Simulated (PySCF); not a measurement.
Mayer bond orders and bond lengths

Compound: In(NHMe2)H3, C2H10InN.
Geometry (PBE0-D3(BJ)/def2-SVP, Å), atoms numbered from 1 in this order:
```xyz
14
C2H10InN angstrom
In     0.1476    0.2926   -2.0311
N      0.1715    0.3097    0.3576
C      0.9500   -0.8092    0.8762
C     -1.1860    0.3578    0.8875
H      0.6489    1.1817    0.5864
H      1.9723   -0.7667    0.4762
H      0.4946   -1.7528    0.5411
H      0.9929   -0.8138    1.9805
H     -1.2039    0.3907    1.9920
H     -1.7078    1.2401    0.4921
H     -1.7354   -0.5362    0.5576
H      1.8797    0.3144   -2.2501
H     -0.7482    1.7760   -2.2400
H     -0.6957   -1.2283   -2.1826
```

Bond orders from the PBE0/pcSseg-1 (def2-TZVP on In) density (PySCF). Geometry: PBE0-D3(BJ)/def2-SVP; no solvent, vibrations or thermal averaging. Atoms past krypton carry effective core potentials; spin–orbit coupling is left out.

(1) Give the Mayer order of every bond, beside its length.

(2) Sum the orders of all bonds at each heavy atom with more than one neighbour.

Answers

(1) 
```json
{"bond": "In1–N2", "length (Å)": "2.389", "Mayer order": "0.296"}
{"bond": "In1–H12", "length (Å)": "1.746", "Mayer order": "0.933"}
{"bond": "In1–H13", "length (Å)": "1.745", "Mayer order": "0.933"}
{"bond": "In1–H14", "length (Å)": "1.746", "Mayer order": "0.937"}
{"bond": "N2–C3", "length (Å)": "1.458", "Mayer order": "0.946"}
{"bond": "N2–C4", "length (Å)": "1.458", "Mayer order": "0.946"}
{"bond": "N2–H5", "length (Å)": "1.020", "Mayer order": "0.904"}
{"bond": "C3–H6", "length (Å)": "1.099", "Mayer order": "0.957"}
{"bond": "C3–H7", "length (Å)": "1.100", "Mayer order": "0.958"}
{"bond": "C3–H8", "length (Å)": "1.105", "Mayer order": "0.961"}
{"bond": "C4–H9", "length (Å)": "1.105", "Mayer order": "0.961"}
{"bond": "C4–H10", "length (Å)": "1.099", "Mayer order": "0.957"}
{"bond": "C4–H11", "length (Å)": "1.100", "Mayer order": "0.958"}
```

(2) In1 3.099, N2 3.092, C3 3.822, C4 3.822. Orders between atoms that aren't bonded are not in these sums.

Mayer orders depend on the basis set.

Cost: the PBE0/pcSseg-1 In:def2-TZVP NMR shielding run behind this (14 atoms in its input) took 20 s of wall time on one thread of Arm Neoverse V1, with a peak memory of 0.84 GiB. The host was shared with other jobs.
